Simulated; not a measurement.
Consider the ligand exchange at a Zn–C bond: `C[CH2][Zn][OH]` + CH₃OH → `C[O][Zn][OH]` + `CC`.

Isolated molecules relaxed with PBE0-D4/def2-TZVP; ΔE leaves out vibrations. CCSD(T)/CBS is the MP2 limit (def2-TZVPP, def2-QZVPP) plus CCSD(T) − MP2 in def2-TZVPP, frozen cores. This one scheme is used for every species. DFT in def2-TZVPP. Scalar relativity is left out up to krypton. Each species was taken in one conformer, which may not be the lowest.

`C[CH2][Zn][OH]`:

Cartesian coordinates in Å:
```
C 1.389 0.374 -0.416
C 0.004 -0.125 -0.824
Zn -1.235 -0.411 0.632
O -2.372 -0.799 1.948
H 1.894 -0.324 0.256
H 2.038 0.509 -1.287
H 1.342 1.337 0.100
H -0.463 0.579 -1.521
H 0.087 -1.071 -1.369
H -2.684 -0.068 2.481
```

CH₃OH:

```xyz
6

C     0.340   -0.028    0.102
O    -0.772   -0.161   -0.752
H     1.200   -0.440   -0.426
H     0.217   -0.585    1.039
H     0.559    1.020    0.344
H    -1.544    0.194   -0.306
```

`C[O][Zn][OH]`:

```xyz
8

C    -0.607    1.291    0.610
O     0.581    0.715    0.141
Zn    0.771   -0.954   -0.395
O     1.124   -2.626   -0.841
H    -0.404    2.333    0.880
H    -1.000    0.791    1.506
H    -1.404    1.298   -0.146
H     0.940   -2.849   -1.755
```

`CC`:

```xyz
8

C    -0.008    0.468   -0.598
C     0.008   -0.468    0.598
H    -0.289    1.483   -0.306
H     0.973    0.523   -1.075
H    -0.722    0.135   -1.355
H     0.289   -1.483    0.306
H    -0.973   -0.523    1.075
H     0.722   -0.135    1.355
```

Task: Is it downhill or uphill in electronic energy at CCSD(T)/CBS, and by how much? (Best estimate.)

Result: the program gave: Downhill: ΔE = -49.0 kJ/mol.

Task: What do these levels give: PBE0-D4, r2SCANh-D4, ωB97M-V, B2PLYP, revPBE, r2SCAN, r2SCANh, HF/def2-SVP, MP2/def2-TZVPP, CCSD/def2-TZVPP, HF/def2-QZVPP, MP2/def2-QZVPP? (Estimate.)

Result: the program gave: PBE0-D4 -42.1, r2SCANh-D4 -48.3, ωB97M-V -44.3, B2PLYP -51.8, revPBE -42.7, r2SCAN -49.1, r2SCANh -48.6, HF/def2-SVP -68.8, MP2/def2-TZVPP -46.9, CCSD/def2-TZVPP -51.1, HF/def2-QZVPP -70.2, MP2/def2-QZVPP -48.3 kJ/mol.

Largest T1 diagnostic among the species: 0.017.

At CCSD(T), def2-SVP lies −9.9 kJ/mol from the extrapolated value and def2-TZVPP +0.2 kJ/mol. From BLYP to BHLYP (50 % exact exchange), in def2-TZVPP and without D4, ΔE moves by −4.4 kJ/mol.

Wall times of runs on species here (6 to 10 atoms): CCSD(T)/def2-SVP single point (2 runs), 0.5 to 0.55 s each on 2 threads; r2SCANh-D4/def2-TZVPP single point (4 runs), 1.1 to 4.4 s each on 2 to 4 threads; B97M-V/def2-TZVPP single point (4 runs), 1.8 to 7.5 s each on 2 to 4 threads; wB97M-V/def2-TZVPP single point (4 runs), 3.8 to 10 s each on 2 to 4 threads; PBE0-D4/def2-TZVP relaxation (4 runs), 2.7 s to 1.7 min each on 2 to 4 threads; CCSD(T)/def2-QZVPP single point (2 runs), 87 s to 4.8 min each on 2 threads. They ran on Arm Neoverse V1 or Intel Xeon Platinum 8175M (where recorded). Some hosts were shared with other jobs. The program was a development build.
